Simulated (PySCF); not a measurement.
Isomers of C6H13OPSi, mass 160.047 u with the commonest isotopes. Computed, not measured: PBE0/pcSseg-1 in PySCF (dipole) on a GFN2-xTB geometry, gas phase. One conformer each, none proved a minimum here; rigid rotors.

**Question.** Order these by rotational constant A, smallest first.
A. `[CH3:1][CH2:2][C:3]1=[C:4]([SiH3:5])[CH2:6][P@H:7](=[O:8])[CH2:9]1` with C1–C2–C3–C4 105°, C3–C4–C6–P7 -20°, C4–C6–P7–O8 153°, C6–P7–C9–C3 -27°, C2–C3–C9–P7 -161°
B. `[CH3:1][SiH2:2][P:3]1[CH2:4][CH2:5][C:6](=[O:7])[CH2:8][CH2:9]1` with C1–Si2–P3–C4 76°, Si2–P3–C4–C5 162°, P3–C4–C5–C6 -65°, C4–C5–C6–O7 -117°, C5–C6–C8–C9 -62°
C. `[CH2:1]=[CH:2][P@:3](=[O:4])([CH2:5][SiH3:6])[CH:7]1[CH2:8][CH2:9]1` with C1–C2–P3–O4 -2°, C2–P3–C5–Si6 73°, C2–P3–C7–C8 -93°
D. `[CH2:1]=[C:2]([CH2:3][CH3:4])[Si@:5]1([PH2:6])[CH2:7][CH2:8][O:9]1` with C1–C2–C3–C4 115°, C1–C2–Si5–P6 -104°, C2–Si5–P6–H 25° and 118°
E. `[O:1]=[C:2]1[CH2:3][CH2:4][P:5]([CH2:6][SiH3:7])[CH2:8][CH2:9]1` with C4–P5–C6–Si7 -171°, O1–C2–C3–C4 -116°, C2–C3–C4–P5 -65°, C3–C4–P5–C6 161°, C4–P5–C8–C9 -60°
F. `[CH3:1][O:2][C:3]1=[C:4]([CH3:5])[CH2:6][P:7]([SiH3:8])[CH2:9]1` with C1–O2–C3–C4 171°, C3–C4–C6–P7 17°, C4–C6–P7–Si8 76°, C6–P7–C9–C3 21°, O2–C3–C9–P7 168°

**Answer.** D (1349 MHz), F (1515 MHz), A (1592 MHz), C (1728 MHz), B (2612 MHz), E (2753 MHz).

**Question.** Order these by rotational constant B, smallest first.
A. `[CH3:1][O:2][C:3]1=[C:4]([CH3:5])[CH2:6][P:7]([SiH3:8])[CH2:9]1` with C1–O2–C3–C4 171°, C3–C4–C6–P7 17°, C4–C6–P7–Si8 76°, C6–P7–C9–C3 21°, O2–C3–C9–P7 168°
B. `[O:1]=[C:2]1[CH2:3][CH2:4][P:5]([CH2:6][SiH3:7])[CH2:8][CH2:9]1` with C4–P5–C6–Si7 -171°, O1–C2–C3–C4 -116°, C2–C3–C4–P5 -65°, C3–C4–P5–C6 161°, C4–P5–C8–C9 -60°
C. `[CH2:1]=[CH:2][P@:3](=[O:4])([CH2:5][SiH3:6])[CH:7]1[CH2:8][CH2:9]1` with C1–C2–P3–O4 -2°, C2–P3–C5–Si6 73°, C2–P3–C7–C8 -93°
D. `[CH3:1][CH2:2][C:3]1=[C:4]([SiH3:5])[CH2:6][P@H:7](=[O:8])[CH2:9]1` with C1–C2–C3–C4 105°, C3–C4–C6–P7 -20°, C4–C6–P7–O8 153°, C6–P7–C9–C3 -27°, C2–C3–C9–P7 -161°
E. `[CH2:1]=[C:2]([CH2:3][CH3:4])[Si@:5]1([PH2:6])[CH2:7][CH2:8][O:9]1` with C1–C2–C3–C4 115°, C1–C2–Si5–P6 -104°, C2–Si5–P6–H 25° and 118°
F. `[CH3:1][SiH2:2][P:3]1[CH2:4][CH2:5][C:6](=[O:7])[CH2:8][CH2:9]1` with C1–Si2–P3–C4 76°, Si2–P3–C4–C5 162°, P3–C4–C5–C6 -65°, C4–C5–C6–O7 -117°, C5–C6–C8–C9 -62°

**Answer.** B (596.2 MHz), F (630.0 MHz), D (823.3 MHz), C (852.7 MHz), A (881.6 MHz), E (964.2 MHz).

**Question.** Order these by dipole moment, smallest first.
A. `[CH2:1]=[C:2]([CH2:3][CH3:4])[Si@:5]1([PH2:6])[CH2:7][CH2:8][O:9]1` with C1–C2–C3–C4 115°, C1–C2–Si5–P6 -104°, C2–Si5–P6–H 25° and 118°
B. `[CH3:1][SiH2:2][P:3]1[CH2:4][CH2:5][C:6](=[O:7])[CH2:8][CH2:9]1` with C1–Si2–P3–C4 76°, Si2–P3–C4–C5 162°, P3–C4–C5–C6 -65°, C4–C5–C6–O7 -117°, C5–C6–C8–C9 -62°
C. `[CH2:1]=[CH:2][P@:3](=[O:4])([CH2:5][SiH3:6])[CH:7]1[CH2:8][CH2:9]1` with C1–C2–P3–O4 -2°, C2–P3–C5–Si6 73°, C2–P3–C7–C8 -93°
D. `[CH3:1][CH2:2][C:3]1=[C:4]([SiH3:5])[CH2:6][P@H:7](=[O:8])[CH2:9]1` with C1–C2–C3–C4 105°, C3–C4–C6–P7 -20°, C4–C6–P7–O8 153°, C6–P7–C9–C3 -27°, C2–C3–C9–P7 -161°
E. `[O:1]=[C:2]1[CH2:3][CH2:4][P:5]([CH2:6][SiH3:7])[CH2:8][CH2:9]1` with C4–P5–C6–Si7 -171°, O1–C2–C3–C4 -116°, C2–C3–C4–P5 -65°, C3–C4–P5–C6 161°, C4–P5–C8–C9 -60°

**Answer.** A (1.60 D), E (2.22 D), B (2.51 D), C (3.50 D), D (4.04 D).

```tsv
SMILES	point group	Ia (u·Å²)	Ib (u·Å²)	Ic (u·Å²)	κ	μa (D)	μb (D)	μc (D)
O=C1CCP(C[SiH3])CC1	C1	183.54	847.68	937.76	-0.95	2.02	0.84	0.40
C[SiH2]P1CCC(=O)CC1	C1	193.46	802.15	881.59	-0.94	2.37	0.13	0.81
CCC1=C([SiH3])C[P@H](=O)C1	C1	317.51	613.88	870.50	-0.52	3.83	0.68	1.08
C=C(CC)[Si@]1(P)CCO1	C1	374.54	524.14	683.44	-0.26	1.10	0.81	0.83
C=C[P@](=O)(C[SiH3])C1CC1	C1	292.43	592.68	743.96	-0.67	0.48	0.10	3.46
COC1=C(C)CP([SiH3])C1	C1	333.50	573.28	691.34	-0.62	1.20	0.94	0.14
```

Timing: 6 timed runs behind this (PBE0/pcSseg-1 NMR shielding; inputs of 22 atoms) needed 44 s to 2.9 min of wall time each (median 1.8 min), on one thread of Arm Neoverse V2 or Intel Xeon Platinum 8259CL (where recorded). Some hosts were shared, so the times are rough.
